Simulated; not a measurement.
The gradient vanishes at this geometry of C3H10Si, which has point group Cs and was reached from a start meant as SiH(Me)3 but with the positions of Si and one C exchanged.

```xyz
14

Si     1.6541    -0.1068    -0.2638
C     -0.8629     1.1490    -0.4999
C     -0.0841     0.1933     0.4009
C     -0.8337    -1.1217     0.6007
H      0.0459     0.6702     1.3813
H     -1.0013     0.7248    -1.4993
H     -1.8589     1.3469    -0.0904
H     -0.3553     2.1099    -0.6162
H      2.4253    -0.9936     0.6513
H      1.5825    -0.7622    -1.6006
H      2.3936     1.1776    -0.4114
H     -0.9685    -1.6476    -0.3496
H     -1.8305    -0.9434     1.0174
H     -0.3063    -1.7965     1.2798
```
Charge 0, spin multiplicity 1.

Is this stationary point a minimum or a saddle point for PBE0/def2-TZVP, restricted? Give the evidence from the Hessian.

Minimum, but of another isomer: isopropylsilane, SMILES CC(C)[SiH3]. All modes are real (cm⁻¹): 137, 215, 222, 225, 283, 354, 582, 637, 682, 908, 924, 925, 945, 946, 986, 1029, 1116, 1188, 1263, 1322, 1393, 1413, 1478, 1487, 1497, 1499, 2207, 2212, 2215, 3026, 3030, 3032, 3095, 3097, 3113, 3114. Another start of this set ends 99.6 kJ/mol lower at this level (the intended structure, SMILES C[SiH](C)C; C3v).
